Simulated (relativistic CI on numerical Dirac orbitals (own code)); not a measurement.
## Calculated levels, Bk7+

Calculated at this level of theory: Dirac-Coulomb-Breit CI, separate exchange-only KLI orbitals for each configuration, model QED, unscaled Slater integrals (own radial code, finite nucleus).

Configurations in the expansion (outside the closed core [Xe] 4f14 5d10 6p6): 5f4 6s2, 5f3 6s2 6d, 5f3 6s2 7s, 5f3 6s2 5g, 5f5 6s, 5f2 6s2 7s 7p, 5f2 6s2 6d2, 5f 6s2 6d3, 5f 6s2 6d2 7s, 5f 6s2 5g 6d2, 5f2 6s2 6d 7s, 5f 6s2 6d 7s2, 5f 6s2 5g 6d 7s, 5f2 6s2 7s2, 5f 6s2 5g 7s2. Double excitations out of closed p, d and f shells are left out; levels of such configurations are missing from the list, as are those of other unlisted configurations, and high levels can miss mixing partners.

The lowest level is 5f4 6s2 5I_4, with 79 % of that term; Hund's rules for 5f4 6s2 give 5I with J = 4, in agreement.

```csv
No.,Configuration,Term,J,E (cm⁻¹),%,Next component (%),Lifetime (s)
1,5f4 6s2,5I,4,0.0,79,18 3H,
2,5f4 6s2,5I,5,8093.5,90,9 3H,3.53e-02
3,5f4 6s2,5I,6,14776.1,85,9 3K,5.25e-02
4,5f4 6s2,5F,2,16821.9,33,21 3F,6.22e+01
5,5f4 6s2,5I,7,19875.8,66,24 3K,1.51e-01
6,5f4 6s2,5F,1,20538.8,77,21 3D,4.29e-01
7,5f4 6s2,3G,4,21490.3,28,16 3H,1.66e-02
8,5f4 6s2,5I,8,23911.1,44,33 3K,5.72e-01
9,5f4 6s2,5F,3,24247.6,61,20 3G,7.78e-02
10,5f4 6s2,5G,2,25834.7,57,20 5F,1.10e-01
11,5f4 6s2,5S,2,26910.0,55,26 3P,1.17e-01
12,5f4 6s2,5G,3,27172.8,54,21 3G,3.43e-02
13,5f4 6s2,3K,6,29075.9,81,11 5I,1.16e-02
14,5f4 6s2,3G,5,31010.7,31,28 5F,2.66e-02
15,5f4 6s2,3L,7,31262.5,53,26 5I,1.58e-02
16,5f4 6s2,5F,4,32478.1,68,11 3H,1.87e-02
17,5f4 6s2,3M,8,33931.2,41,32 5I,2.56e-02
18,5f4 6s2,5G,4,37457.4,64,24 3H,9.07e-03
19,5f4 6s2,5F,2,38144.8,29,24 3D,1.10e-02
20,5f4 6s2,3G,3,38569.6,53,27 5G,1.28e-02
21,5f4 6s2,5F,5,39288.2,51,20 5G,2.33e-02
22,5f4 6s2,5D,0,40490.9,53,44 3P,1.18e+00
23,5f4 6s2,3P,1,41057.1,58,26 3D,1.38e-02
24,5f4 6s2,3F,2,41839.1,36,34 1D,1.40e-02
25,5f4 6s2,3I,5,43195.7,57,18 1H,1.58e-02
26,5f4 6s2,3L,8,43645.7,64,28 1L,2.99e-02
27,5f4 6s2,3H,5,44164.3,47,40 5G,1.45e-02
28,5f4 6s2,3M,9,44230.2,62,38 3L,2.39e-02
29,5f4 6s2,3F,4,44267.0,51,15 5D,1.56e-02
30,5f4 6s2,3D,3,44306.4,47,26 3F,2.68e-02
31,5f4 6s2,5G,6,44779.9,55,31 3H,2.45e-02
32,5f4 6s2,3P,0,45178.0,82,18 5D,4.95e-02
33,5f4 6s2,3K,7,45676.0,53,36 3L,6.82e-03
34,5f4 6s2,5D,1,46024.7,82,18 3P,8.29e-02
35,5f4 6s2,3F,2,47414.6,51,20 5G,6.56e-03
36,5f4 6s2,3I,6,47827.9,48,34 3H,4.61e-02
37,5f4 6s2,3M,8,47905.6,35,32 3K,9.17e-03
38,5f4 6s2,3F,4,49042.5,25,24 3H,1.68e-02
39,5f4 6s2,5D,2,50830.6,80,10 3P,4.62e-02
40,5f4 6s2,3I,7,51096.8,65,24 1K,2.21e-02
41,5f4 6s2,3G,4,51522.6,56,15 3F,1.01e-02
42,5f4 6s2,3H,6,52025.4,50,19 1I,1.22e-02
43,5f4 6s2,3M,10,53194.8,84,16 1N,1.10e-01
44,5f4 6s2,5D,3,54109.7,39,24 3D,1.60e-02
45,5f4 6s2,3D,1,56059.7,54,37 3P,6.78e-03
46,5f4 6s2,3F,3,56314.3,64,21 5D,1.18e-02
47,5f4 6s2,3F,2,56580.9,40,35 3P,8.02e-03
48,5f4 6s2,3G,5,56772.4,37,21 1H,9.49e-03
49,5f4 6s2,3L,9,57022.7,62,38 3M,1.69e-02
50,5f4 6s2,5D,4,57183.8,42,35 3H,1.57e-02
51,5f4 6s2,3H,6,57650.1,28,24 1I,1.39e-02
52,5f4 6s2,3F,3,59000.5,63,19 3D,1.01e-02
53,5f4 6s2,3H,5,59396.1,70,19 3G,2.50e-02
54,5f4 6s2,1G,4,62203.2,41,29 3H,9.83e-03
55,5f4 6s2,3G,3,63946.5,62,20 3F,1.25e-02
56,5f4 6s2,3K,6,64154.9,45,20 3I,2.81e-02
57,5f4 6s2,3G,4,64819.9,57,22 3F,1.22e-02
58,5f4 6s2,1L,8,64841.6,36,34 3K,5.61e-03
59,5f4 6s2,3G,5,64961.0,56,28 3H,7.48e-03
60,5f4 6s2,3H,4,65810.0,48,31 1G,1.05e-02
61,5f4 6s2,1K,7,66387.4,57,30 3I,1.12e-02
62,5f4 6s2,3F,2,67125.5,62,22 1D,1.14e-02
63,5f4 6s2,1D,2,68090.9,61,18 3F,8.99e-03
64,5f4 6s2,3K,8,68260.8,54,46 1L,4.11e-02
65,5f4 6s2,3H,6,68553.2,48,36 1I,1.28e-02
66,5f4 6s2,3P,0,68699.2,57,28 5D,4.55e-03
67,5f4 6s2,3K,7,69373.5,71,20 3I,3.26e-02
68,5f4 6s2,3I,5,69681.0,45,41 3H,8.69e-03
69,5f4 6s2,3F,4,70188.2,43,22 3H,7.37e-03
70,5f4 6s2,1N,10,71186.2,84,16 3M,1.35e-02
```

Energies count from the lowest computed level; lifetimes are radiative, by E1, M1, E2 decay to levels of this space only.

The mean weight of the leading LS term, summed over parents, in these 70 levels is 55 %, and that of the leading jj configuration (from the same eigenvectors) 67 %, so jj coupling describes them better and the LS labels are nominal.

At this charge configurations can still be misplaced by up to about 7 % of their energy. Terms inside the open d or f shell come out 10 to 20 % too wide with unscaled integrals. Levels and lines within the n = 5 or 6 shells can be off by up to 10 % or somewhat more, and those that change n by about 2 %, since core polarisation is missing.

LS names give the leading component of a level, which can be under half, so a name can repeat, a term be missing and a line seem to break the LS rules.

The calculation behind this took 5.7 s on one thread of Arm Neoverse V1. The host was shared with other jobs.
